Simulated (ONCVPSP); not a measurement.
# uranium: ONCV pseudisation with Wu-Cohen, scalar-relativistic reference atom.

| Item | Value |
| --- | --- |
| Element | uranium |
| Generator | ONCVPSP 4.0.1 |
| Type | optimised norm-conserving Vanderbilt (ONCV) |
| Functional | Wu-Cohen |
| Relativity | scalar-relativistic |
| Frozen core | [Xe] 4f14 5d10 |
| Valence charge | 14 |
| Reference configuration | 5f3 6s2 6p6 6d1 7s1.75 (charge +0.25) |
| Partial waves | 6s+7s: rc 2.55 bohr, ncon 5, nbas 9, qcut 5.4 1/bohr, 2 projectors; 6p: rc 1.95 bohr, ncon 4, nbas 7, qcut 4.9 1/bohr, 1 projector; 6d: rc 3.60 bohr, ncon 4, nbas 9, qcut 4.5 1/bohr, 1 projector; 5f: rc 1.95 bohr, ncon 5, nbas 10, qcut 8 1/bohr, local |
| Local potential | the f channel |
| Core correction | Teter function, fcfact 5.75, rcfact 1.1 |

Results:

- Cutoffs needed: 29 Ha and 40 Ha (the cutoffs (Ha) at which the residual kinetic energy of the hardest occupied pseudo-wave falls to 1 and 0.1 mHa per electron)
- Ghost test: no bound ghost flagged; GHOST(+) flagged for s at 30.9 eV
- Configuration tests: 4 of 4 tests not solved or not reliable
- rms error of d²Exc/dni dnj: 5.59 mHa without and 2.82 mHa with the model core

Generation and tests took about 5.3 s on one core of a shared server CPU.
